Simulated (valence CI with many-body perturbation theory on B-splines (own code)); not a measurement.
**Md18+: electric-dipole lines**

Level of theory: valence CI with perturbative core correlation (CI+MBPT): five valence electrons over a frozen Dirac-Fock core [Xe] 4f14 5d10, a basis of 7 s, 7 p, 7 d, 7 f, 4 g, 2 h functions for each j, with the one-electron correlation potential Σ1, the two-electron term Σ2, the three-electron term Σ3, Breit, model QED; selected CI, second order for the rest, scaled by the run's own slope (own B-spline code, finite nucleus).

No measured levels were compared; by estimate terms of the open shell hold to a few per cent of their energy, and close levels can change places; configurations with another count of f electrons can be misplaced by thousands of cm⁻¹. Among the levels kept, up to 1400 cm⁻¹ of a level comes from second order outside the variational space, and about a tenth of that is noise between levels of different J, which matters for small intervals.

Lines 51 to 100 of 500 in falling wavelength, among levels below 301640 cm⁻¹, chosen from the strongest by gf and those to the six lowest levels. Wavelengths and rates use the calculated energies, so an error of 2000 cm⁻¹ moves a line at 46.82 nm by 0.94 % and its rate by three times that or more. Electric multipoles are in the length gauge, E1 and E2 with the static RPA response of the core. Weak lines are less certain than strong ones. Lines between different terms over intervals too small for the method are left out, as are lines whose strength nearly cancels. Where a level lies close to another of its J and parity, the split of strength between their lines is uncertain. The highest levels of a list are the least certain.

Levels are named by their leading jj configuration (3d3/2^4 stands for four electrons in 3d with j = 3/2), which in mixed levels can hold well under half, so a name can repeat and another be missing. Letters in brackets count levels of one name in rising energy.

| λ vac (nm) | Upper | Lower | A (s⁻¹) | S (a.u.) with core polarisation | S without |
| --- | --- | --- | --- | --- | --- |
| 46.82 | (5f5/2^2 5f7/2 6s 6p1/2) J=9/2 [a] | (5f5/2^2 5f7/2 6s^2) J=11/2 [b] | 2.12e+07 | 1.07e-02 | 1.56e-02 |
| 46.50 | (5f5/2^2 5f7/2^2 6s) J=9/2 [i] | (5f5/2 5f7/2^2 6s^2) J=9/2 [c] | 4.36e+07 | 2.16e-02 | 3.14e-02 |
| 46.33 | (5f5/2^2 5f7/2 6s 6p1/2) J=13/2 [a] | (5f5/2^2 5f7/2 6s^2) J=15/2 | 2.12e+07 | 1.46e-02 | 2.12e-02 |
| 46.31 | (5f5/2 5f7/2^3 6s) J=13/2 | (5f5/2 5f7/2^2 6s^2) J=11/2 [b] | 2.78e+07 | 1.91e-02 | 2.76e-02 |
| 46.28 | (5f5/2^3 5f7/2 6s) J=5/2 [c] | (5f5/2^3 6s^2) J=5/2 | 3.85e+07 | 1.13e-02 | 1.63e-02 |
| 46.25 | (5f5/2^3 5f7/2 6s) J=3/2 [b] | (5f5/2^3 6s^2) J=5/2 | 1.44e+07 | 2.82e-03 | 4.05e-03 |
| 46.14 | (5f5/2^2 5f7/2^2 6s) J=5/2 [c] | (5f5/2^2 5f7/2 6s^2) J=3/2 [b] | 3.17e+07 | 9.21e-03 | 1.34e-02 |
| 46.08 | (5f5/2^2 5f7/2^2 6s) J=7/2 [e] | (5f5/2 5f7/2^2 6s^2) J=9/2 [a] | 2.11e+07 | 8.14e-03 | 1.18e-02 |
| 46.02 | (5f5/2^2 5f7/2^2 6s) J=7/2 [d] | (5f5/2^2 5f7/2 6s^2) J=5/2 [b] | 2.61e+07 | 1.00e-02 | 1.45e-02 |
| 45.96 | (5f5/2^2 5f7/2^2 6s) J=3/2 [c] | (5f5/2^2 5f7/2 6s^2) J=1/2 | 4.34e+07 | 8.31e-03 | 1.20e-02 |
| 45.88 | (5f5/2^2 5f7/2^2 6s) J=13/2 [h] | (5f5/2 5f7/2^2 6s^2) J=13/2 [b] | 1.61e+07 | 1.07e-02 | 1.55e-02 |
| 45.86 | (5f5/2^2 5f7/2^2 6s) J=9/2 [k] | (5f5/2 5f7/2^2 6s^2) J=7/2 [b] | 1.88e+07 | 8.96e-03 | 1.30e-02 |
| 45.68 | (5f5/2^2 5f7/2^2 6s) J=9/2 [h] | (5f5/2 5f7/2^2 6s^2) J=7/2 [a] | 5.81e+07 | 2.73e-02 | 3.98e-02 |
| 45.66 | (5f5/2^3 6s 6p1/2) J=7/2 | (5f5/2^2 5f7/2 6s^2) J=9/2 | 3.61e+07 | 1.36e-02 | 1.97e-02 |
| 45.64 | (5f5/2^2 5f7/2^2 6s) J=7/2 [h] | (5f5/2 5f7/2^2 6s^2) J=9/2 [b] | 4.03e+07 | 1.51e-02 | 2.19e-02 |
| 45.59 | (5f5/2^2 5f7/2^2 6s) J=17/2 [d] | (5f5/2 5f7/2^2 6s^2) J=15/2 | 1.10e+07 | 9.23e-03 | 1.33e-02 |
| 45.56 | (5f5/2^2 5f7/2^2 6s) J=7/2 [g] | (5f5/2 5f7/2^2 6s^2) J=9/2 [a] | 2.31e+07 | 8.62e-03 | 1.25e-02 |
| 45.55 | (5f5/2^2 5f7/2^2 6s) J=11/2 [h] | (5f5/2 5f7/2^2 6s^2) J=11/2 [a] | 1.49e+07 | 8.34e-03 | 1.21e-02 |
| 45.47 | (5f5/2^2 5f7/2^2 6s) J=9/2 [k] | (5f5/2 5f7/2^2 6s^2) J=11/2 [b] | 2.15e+07 | 9.97e-03 | 1.45e-02 |
| 45.45 | (5f5/2^2 5f7/2^2 6s) J=11/2 [g] | (5f5/2 5f7/2^2 6s^2) J=9/2 [b] | 2.08e+07 | 1.16e-02 | 1.67e-02 |
| 45.43 | (5f5/2^3 5f7/2 6s) J=5/2 [e] | (5f5/2^2 5f7/2 6s^2) J=5/2 [a] | 5.28e+07 | 1.47e-02 | 2.13e-02 |
| 45.35 | (5f5/2^2 5f7/2^2 6s) J=11/2 [b] | (5f5/2^2 5f7/2 6s^2) J=13/2 | 5.72e+06 | 3.16e-03 | 4.59e-03 |
| 45.31 | (5f5/2^2 5f7/2^2 6s) J=7/2 [f] | (5f5/2^2 5f7/2 6s^2) J=5/2 [b] | 2.40e+07 | 8.82e-03 | 1.28e-02 |
| 45.29 | (5f5/2^2 5f7/2 6s 6p1/2) J=15/2 [a] | (5f5/2 5f7/2^2 6s^2) J=13/2 [a] | 1.52e+07 | 1.12e-02 | 1.61e-02 |
| 45.28 | (5f5/2 5f7/2^2 6s 6p1/2) J=13/2 | (5f5/2 5f7/2^2 6s^2) J=15/2 | 3.31e+07 | 2.12e-02 | 3.07e-02 |
| 45.25 | (5f5/2^2 5f7/2^2 6s) J=13/2 [d] | (5f5/2 5f7/2^2 6s^2) J=13/2 [a] | 5.69e+07 | 3.64e-02 | 5.28e-02 |
| 45.18 | (5f5/2^3 6s 6p1/2) J=11/2 | (5f5/2^2 5f7/2 6s^2) J=11/2 [a] | 1.31e+08 | 7.15e-02 | 1.03e-01 |
| 45.06 | (5f5/2 5f7/2^3 6s) J=11/2 | (5f5/2 5f7/2^2 6s^2) J=9/2 [c] | 1.88e+07 | 1.02e-02 | 1.47e-02 |
| 45.04 | (5f5/2^2 5f7/2^2 6s) J=13/2 [h] | (5f5/2 5f7/2^2 6s^2) J=11/2 [b] | 1.31e+07 | 8.27e-03 | 1.20e-02 |
| 44.91 | (5f5/2^2 5f7/2 6s 6p1/2) J=13/2 [b] | (5f5/2 5f7/2^2 6s^2) J=15/2 | 2.16e+07 | 1.35e-02 | 1.97e-02 |
| 44.89 | (5f5/2^3 6s 6p1/2) J=9/2 [b] | (5f5/2^2 5f7/2 6s^2) J=9/2 | 1.21e+07 | 5.40e-03 | 7.87e-03 |
| 44.87 | (5f5/2^2 5f7/2^2 6s) J=17/2 [e] | (5f5/2 5f7/2^2 6s^2) J=15/2 | 5.50e+07 | 4.41e-02 | 6.37e-02 |
| 44.84 | (5f5/2^2 5f7/2^2 6s) J=17/2 [b] | (5f5/2^2 5f7/2 6s^2) J=15/2 | 3.70e+07 | 2.96e-02 | 4.29e-02 |
| 44.78 | (5f5/2^3 6s 6p1/2) J=3/2 | (5f5/2^3 6s^2) J=5/2 | 2.35e+07 | 4.17e-03 | 6.05e-03 |
| 44.77 | (5f5/2^2 5f7/2^2 6s) J=11/2 [b] | (5f5/2^2 5f7/2 6s^2) J=9/2 | 3.02e+07 | 1.61e-02 | 2.32e-02 |
| 44.72 | (5f5/2^2 5f7/2 6s 6p1/2) J=11/2 [c] | (5f5/2 5f7/2^2 6s^2) J=11/2 [a] | 3.16e+07 | 1.67e-02 | 2.42e-02 |
| 44.72 | (5f5/2^2 5f7/2^2 6s) J=13/2 [a] | (5f5/2^2 5f7/2 6s^2) J=13/2 | 1.64e+07 | 1.01e-02 | 1.47e-02 |
| 44.72 | (5f5/2^2 5f7/2^2 6s) J=11/2 [h] | (5f5/2 5f7/2^2 6s^2) J=9/2 [b] | 3.89e+07 | 2.06e-02 | 2.98e-02 |
| 44.66 | (5f5/2^2 5f7/2 6s 6p1/2) J=11/2 [a] | (5f5/2^2 5f7/2 6s^2) J=13/2 | 1.02e+08 | 5.36e-02 | 7.76e-02 |
| 44.65 | (5f5/2^2 5f7/2^2 6s) J=15/2 [e] | (5f5/2 5f7/2^2 6s^2) J=15/2 | 1.16e+08 | 8.13e-02 | 1.18e-01 |
| 44.64 | (5f5/2^3 6s 6p1/2) J=9/2 [c] | (5f5/2^2 5f7/2 6s^2) J=9/2 | 2.28e+07 | 9.99e-03 | 1.44e-02 |
| 44.63 | (5f5/2^2 5f7/2^2 6s) J=13/2 [d] | (5f5/2^2 5f7/2 6s^2) J=11/2 [b] | 5.74e+07 | 3.53e-02 | 5.11e-02 |
| 44.61 | (5f5/2 5f7/2^3 6s) J=7/2 [a] | (5f5/2^2 6s^2 6p1/2) J=7/2 | 2.29e+07 | 8.01e-03 | 1.17e-02 |
| 44.57 | (5f5/2^2 5f7/2^2 6s) J=5/2 [e] | (5f5/2^2 5f7/2 6s^2) J=5/2 [b] | 3.03e+07 | 7.95e-03 | 1.15e-02 |
| 44.53 | (5f5/2^2 5f7/2 6s 6p1/2) J=11/2 [b] | (5f5/2 5f7/2^2 6s^2) J=13/2 [a] | 4.22e+07 | 2.21e-02 | 3.20e-02 |
| 44.52 | (5f5/2^2 5f7/2^2 6s) J=9/2 [f] | (5f5/2^2 5f7/2 6s^2) J=11/2 [b] | 1.84e+07 | 8.02e-03 | 1.16e-02 |
| 44.43 | (5f5/2^2 5f7/2^2 6s) J=9/2 [b] | (5f5/2^2 5f7/2 6s^2) J=9/2 | 1.02e+07 | 4.44e-03 | 6.40e-03 |
| 44.42 | (5f5/2^2 5f7/2 6s 6p1/2) J=5/2 [f] | (5f5/2 5f7/2^2 6s^2) J=5/2 [a] | 9.57e+07 | 2.48e-02 | 3.61e-02 |
| 44.41 | (5f5/2^3 5f7/2 6s) J=7/2 [d] | (5f5/2^2 5f7/2 6s^2) J=9/2 | 1.48e+07 | 5.13e-03 | 7.46e-03 |
| 44.28 | (5f5/2^2 5f7/2^2 6s) J=11/2 [f] | (5f5/2 5f7/2^2 6s^2) J=9/2 [a] | 9.51e+07 | 4.89e-02 | 7.07e-02 |

The run behind this took 27 min of wall time on one thread of Intel Xeon at 2.3 GHz. The host was shared with other jobs, which can slow a run.
